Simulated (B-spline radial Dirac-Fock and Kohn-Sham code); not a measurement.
**Electron momentum distribution of Ds³⁸⁺: Compton profiles**

System: Ds³⁸⁺, configuration [Xe] 4f14 5d4 (predicted ground configuration).

These are calculated numbers from a B-spline atomic structure program; the model is the impulse approximation on relativistic Hartree-Fock (Dirac-Fock) wave functions, averaged over the configuration. pz is in atomic units of momentum; subshell profiles are per electron, for a selection of subshells; open shells are spread over both j values by their weights.

```csv
pz,J total,J 2p1/2,J 2p3/2,J 4p1/2,J 5d5/2
0,3.248,0.00922,0.0124,0.0520,0.0843
0.41,3.240,0.00922,0.0124,0.0520,0.0843
0.54,3.235,0.00922,0.0124,0.0520,0.0843
0.72,3.224,0.00922,0.0124,0.0520,0.0843
0.95,3.206,0.00922,0.0124,0.0520,0.0843
1.3,3.168,0.00922,0.0124,0.0520,0.0842
1.7,3.108,0.00922,0.0124,0.0519,0.0839
2.2,3.007,0.00922,0.0124,0.0516,0.0829
2.9,2.823,0.00922,0.0124,0.0508,0.0789
3.9,2.510,0.00922,0.0123,0.0486,0.0657
5.1,2.146,0.00922,0.0123,0.0438,0.0418
6.8,1.768,0.00921,0.0123,0.0339,0.0154
9,1.412,0.00919,0.0123,0.0199,0.00721
12,0.9862,0.00913,0.0121,0.00774,0.00614
16,0.6134,0.00897,0.0116,0.00399,0.00207
21,0.3706,0.00860,0.0107,0.00368,0.000654
```

J(0) = 3.248. The 5p3/2 subshell gives the largest part, 13 %.

Mean momentum ⟨p⟩ by subshell (a.u.): 1s1/2 167, 2s1/2 58.9, 2p1/2 75.1, 2p3/2 51.2, 3s1/2 27.7, 3p1/2 32.9, 3p3/2 25.8, 3d3/2 30.9, 3d5/2 29.3, 4s1/2 15.0, 4p1/2 17.0, 4p3/2 14.2, 4d3/2 16.1, 4d5/2 15.4, 4f5/2 17.3, 4f7/2 16.9, 5s1/2 8.73, 5p1/2 9.52, 5p3/2 8.40, 5d3/2 9.13, 5d5/2 8.86.
